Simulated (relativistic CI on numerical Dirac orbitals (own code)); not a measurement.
## Ac52+: computed level list

Calculated at this level of theory: Dirac-Coulomb-Breit CI, separate exchange-only KLI orbitals for each configuration, model QED, unscaled Slater integrals (own radial code, finite nucleus).

Configuration list (outside the closed core [Ar] 3d10): 4s2.4p6.4d, 4s2.4p6.4f, 4s2.4p5.4d2, 4s2.4p5.4d.4f, 4s.4p6.4d2, 4s.4p6.4d.4f, 4s2.4p6.5s, 4s2.4p6.5p, 4s2.4p6.5d, 4p6.4d2.4f, 4s2.4p5.4d.5s, 4s2.4p6.5f, 4s.4p6.4f.5s, 4s2.4p5.4d.5p, 4s2.4p6.5g, 4s2.4p5.4d.5d, 4s.4p6.4d.5s, 4p6.4d3, 4p5.4d4, 4p5.4d3.4f, 4p6.4d.4f2, 4p6.4f3, 4p5.4d2.4f2, 4p5.4d.4f3, 4p6.4f2.5s, 4s.4p6.4f2, 4s.4p5.4f3, 4s.4p6.4f.5p, 4s.4p5.4f2.5p, 4p6.4f2.5p. Double excitations out of closed p, d and f shells are left out; levels of such configurations are missing from the list, as are those of other unlisted configurations, and high levels can miss mixing partners. These lack a partner that the ground configuration has and come out too high: 4s2.4p5.4d.5s, 4s2.4p5.4d.5p, 4s2.4p5.4d.5d, 4s2.4p6.5d, 4s2.4p6.5f.

The lowest level is 4s2.4p6.4d 2D_3/2, with 100 % of that term; Hund's rules for 4s2.4p6.4d give 2D with J = 3/2, in agreement.

```csv
No.,Configuration,Term,J,E (10³ cm⁻¹),%,Next component (%),jj configuration (%)
1,4s2.4p6.4d,2D,3/2,0.0,100,,4d3/2 (100)
2,4s2.4p6.4d,2D,5/2,412.8,100,,4d5/2 (100)
3,4s2.4p5.4d2,4D°,3/2,1681.9,38,25 4F°,4p3/2^3 4d3/2^2 (99)
4,4s2.4p5.4d2,4D°,1/2,1696.0,82,16 2P°,4p3/2^3 4d3/2^2 (94)
5,4s2.4p5.4d2,4F°,5/2,1720.8,34,24 2D°,4p3/2^3 4d3/2^2 (97)
6,4s2.4p5.4d2,2G°,7/2,1734.5,34,29 4G°,4p3/2^3 4d3/2^2 (99)
7,4s2.4p5.4d2,2P°,3/2,1824.4,32,22 4P°,4p3/2^3 4d3/2^2 (97)
8,4s2.4p5.4d2,4D°,5/2,2062.8,48,22 4P°,4p3/2^3 4d3/2 4d5/2 (99)
9,4s2.4p5.4d2,4G°,9/2,2094.5,70,19 2G°,4p3/2^3 4d3/2 4d5/2 (100)
10,4s2.4p5.4d2,4F°,7/2,2103.1,40,35 4D°,4p3/2^3 4d3/2 4d5/2 (97)
11,4s2.4p5.4d2,4D°,3/2,2126.0,46,34 2D°,4p3/2^3 4d3/2 4d5/2 (97)
12,4s2.4p5.4d2,4P°,5/2,2130.6,38,35 2F°,4p3/2^3 4d3/2 4d5/2 (98)
13,4s2.4p5.4d2,2H°,11/2,2142.5,70,30 4G°,4p3/2^3 4d3/2 4d5/2 (99)
14,4s2.4p5.4d2,2G°,7/2,2150.1,45,30 2F°,4p3/2^3 4d3/2 4d5/2 (99)
15,4s2.4p5.4d2,2S°,1/2,2173.8,33,31 4P°,4p3/2^3 4d3/2 4d5/2 (99)
16,4s2.4p5.4d2,2F°,7/2,2200.7,34,29 2G°,4p3/2^3 4d3/2 4d5/2 (98)
17,4s2.4p5.4d2,4D°,5/2,2205.2,45,40 2D°,4p3/2^3 4d3/2 4d5/2 (98)
18,4s2.4p5.4d2,4S°,3/2,2219.9,35,30 2D°,4p3/2^3 4d3/2 4d5/2 (98)
19,4s2.4p5.4d2,2G°,9/2,2228.8,63,20 2H°,4p3/2^3 4d3/2 4d5/2 (99)
20,4s2.4p5.4d2,2F°,5/2,2274.0,53,34 4s2.4p6.4f 2F°,4p3/2^3 4d3/2 4d5/2 (62)
21,4s2.4p5.4d2,2D°,3/2,2356.2,42,28 4F°,4p3/2^3 4d3/2 4d5/2 (96)
22,4s2.4p5.4d2,2P°,1/2,2426.3,73,20 4D°,4p3/2^3 4d3/2 4d5/2 (92)
23,4s2.4p6.4f,2F°,7/2,2501.4,41,29 4s2.4p5.4d2 2F°,4p3/2^3 4d5/2^2 (58)
24,4s2.4p5.4d2,4G°,11/2,2505.6,70,30 2H°,4p3/2^3 4d5/2^2 (99)
25,4s2.4p5.4d2,2D°,5/2,2536.4,54,18 4P°,4p3/2^3 4d5/2^2 (99)
26,4s2.4p5.4d2,4F°,9/2,2558.3,48,43 2G°,4p3/2^3 4d5/2^2 (99)
27,4s2.4p5.4d2,2P°,1/2,2601.8,58,28 2S°,4p3/2^3 4d5/2^2 (98)
28,4s2.4p5.4d2,2F°,7/2,2622.0,40,30 4D°,4p3/2^3 4d5/2^2 (77)
29,4s2.4p6.4f,2F°,5/2,2625.5,62,27 4s2.4p5.4d2 2F°,4f5/2 (62)
30,4s2.4p5.4d2,2P°,3/2,2706.4,57,23 2D°,4p3/2^3 4d5/2^2 (99)
31,4s2.4p6.4f,2F°,7/2,2774.8,34,26 4s2.4p5.4d2 2F°,4p3/2^3 4d5/2^2 (60)
32,4s2.4p5.4d2,2P°,3/2,2809.9,52,16 2D°,4p3/2^3 4d5/2^2 (95)
33,4s2.4p5.4d2,2D°,5/2,2829.8,51,16 4D°,4p3/2^3 4d5/2^2 (93)
34,4s2.4p5.4d2,4G°,5/2,3743.2,47,41 2F°,4p1/2 4p3/2^4 4d3/2^2 (98)
35,4s2.4p5.4d2,2P°,1/2,3938.8,55,32 4D°,4p1/2 4p3/2^4 4d3/2^2 (98)
36,4s2.4p5.4d2,2D°,3/2,3997.0,58,25 4F°,4p1/2 4p3/2^4 4d3/2^2 (96)
37,4s2.4p5.4d.4f,4G,5/2,4053.5,86,11 2F,4p3/2^3 4d3/2 4f5/2 (99)
38,4s2.4p5.4d2,4G°,7/2,4110.8,48,23 2G°,4p1/2 4p3/2^4 4d3/2 4d5/2 (100)
39,4s2.4p5.4d2,2D°,5/2,4120.1,27,21 4F°,4p1/2 4p3/2^4 4d3/2 4d5/2 (99)
40,4s2.4p5.4d.4f,4G,7/2,4129.6,46,28 4H,4p3/2^3 4d3/2 4f5/2 (90)
41,4s2.4p5.4d.4f,2I,11/2,4134.8,45,33 4I,4p3/2^3 4d3/2 4f5/2 (100)
42,4s2.4p5.4d2,4D°,3/2,4140.8,42,26 2D°,4p1/2 4p3/2^4 4d3/2 4d5/2 (99)
43,4s2.4p5.4d.4f,4F,3/2,4141.1,44,25 2D,4p3/2^3 4d3/2 4f5/2 (95)
44,4s2.4p5.4d2,4P°,1/2,4148.1,47,28 4D°,4p1/2 4p3/2^4 4d3/2 4d5/2 (100)
45,4s2.4p5.4d.4f,4D,1/2,4160.1,66,29 2P,4p3/2^3 4d3/2 4f5/2 (97)
```

Energies count from the lowest computed level; ° marks odd parity. Filled j subshells are mostly left out of the jj labels.

The mean weight of the leading LS term, summed over parents, in these 45 levels is 52 %, and that of the leading jj configuration (from the same eigenvectors) 94 %, so jj coupling describes them better and the LS labels are nominal.

At this charge energies of transitions that change n are usually good to better than 1 %, and those within a shell (Δn = 0) to a few per cent.

LS names give the leading component of a level, which can be under half, so a name can repeat, a term be missing and a line seem to break the LS rules.

Cost: the run behind this took 17 s on one thread of Intel Xeon Platinum 8375C (Ice Lake). The host was shared with other jobs.
